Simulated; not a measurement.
CH4N2, SMILES `N[C]N` (charge 0, multiplicity 1).

Cartesian coordinates (Å):
SMILES: [C](N)N
```xyz
7

N      1.1027     0.1141     0.3114
C      0.1291    -0.4631    -0.3871
N     -1.0850    -0.1776     0.0750
H      0.9582     0.7161     1.1207
H      2.0546    -0.0416     0.0393
H     -1.8849    -0.5668    -0.3863
H     -1.2746     0.4189     0.8791
```
Charge 0, multiplicity 1.

Question: Give the natural occupations of the active orbitals, the CASSCF energy and the corrected energy for frozen-core SC-NEVPT2@CASSCF(2e,2o)/cc-pVTZ // PBE0-D3(BJ)/def2-TZVP run with an electronic-structure code.

Answer: 
The natural occupations is 1.98, 0.02, the CASSCF energy is -149.1277 Ha and the corrected energy is -149.6761 Ha.
